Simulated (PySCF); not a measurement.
Removing the step error of a finite difference

System: C2H7AlCl2O (SMILES COC.[Cl][AlH][Cl]), singlet, at a GFN2-xTB geometry (such geometries of metal compounds can be far from the true shape), atoms displaced at random by about 0.03 Å a coordinate. Level: PySCF with PBE/STO-3G, gradient. Sums are taken with unrounded values, so a last digit can differ.

Central differences of the energy along x of atom 10 gave a gradient component of -0.003822 Eh/bohr at step 0.05 and -0.004004 Eh/bohr at step 0.2 (atomic units).

Q: Extrapolate to zero step.

A: The leading error of a symmetric difference goes as h², so A(h) = A0 + c h². Then c = (-0.004004 - (-0.003822))/(0.2² - 0.05²) = -0.00487 (atomic units) and A0 = -0.003822 - c × 0.05² = -0.003810 Eh/bohr. The analytic value from the same program and level (with grid response) is -0.003810 Eh/bohr: the smaller step missed it by -0.000012, the extrapolation by 0.000000.
